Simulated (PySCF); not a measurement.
**Basis set benchmark on one molecule**

Molecule: `COC(=O)C1CC1`, C5H8O2.

Numbering as in the mapped SMILES `[CH3:1][O:2][C:3](=[O:4])[CH:5]1[CH2:6][CH2:7]1`. Hydrogens are named by the atom that carries them. Ha(C6), Ha(C7) are cis to C3 on the ring; Hb(C6), Hb(C7) are trans to C3 on the ring.

Geometry PBE0-D3(BJ)/def2-SVP throughout; GIAO in PySCF 2.14, gas phase, one conformer, non-relativistic; equivalent atoms averaged; functional PBE0.

Reference values (measured; solution, not stated per compound (mostly CDCl3 or CCl4); Pretsch, Buehlmann, Badertscher, Structure Determination of Organic Compounds, 4th ed. (2009)): δ(C5) = 12.2 ppm, δ(C6/C7) = 7.7 ppm, δ(H(C5)) = 1.61 ppm. Computed shifts are taken against TMS, calculated as an isolated molecule at each level.

Task: How do the basis sets STO-3G, pcSseg-0, 6-31G, 6-31G*, cc-pVDZ, def2-SVP, pcSseg-1, aug-cc-pVDZ, 6-311+G(2d,p), def2-TZVP, cc-pVTZ, IGLO-III perform against the reference? Times are CPU seconds on shared hosts with different chips, so compare them loosely.

Result: 
```
    basis set  functions    C5  C6/C7  H(C5)  mean abs. error C  abs. error H  core-s
       STO-3G         43  18.4   18.1   1.59                8.3          0.02     3.3
     pcSseg-0         79  17.1   12.5   1.36                4.9          0.25     6.7
        6-31G         79  16.2   12.0   1.55                4.2          0.06     6.3
       6-31G*        114  13.7   10.9   1.31                2.4          0.30     9.3
      cc-pVDZ        138  15.2   11.1   1.17                3.2          0.44      12
     def2-SVP        138  13.2   10.2   1.22                1.7          0.39      10
     pcSseg-1        159  13.5   10.8   1.40                2.2          0.21      16
  aug-cc-pVDZ        233  14.1   10.3   1.53                2.3          0.08      26
6-311+G(2d,p)        237  13.9   10.3   1.49                2.2          0.12      26
    def2-TZVP        265  13.7   10.3   1.53                2.1          0.08      30
      cc-pVTZ        322  13.6   10.4   1.50                2.1          0.11      42
     IGLO-III        325  14.2   10.5   1.53                2.4          0.08      41
```

For 13C the closest is def2-SVP (1.7 ppm) and the furthest STO-3G (8.3 ppm).

For 1H the closest is STO-3G (0.02 ppm) and the furthest cc-pVDZ (0.44 ppm). Where a smaller basis beats a larger one, errors probably cancel. One molecule is a small sample, and vibrational and solvent effects are absent from the calculation.

A small basis that lands close on one nucleus may do so by chance; judge by the trend and by all nuclei.

Hardware used for the timed runs behind this: one thread of Arm Neoverse V2 (where recorded). Some machines were shared with other jobs.
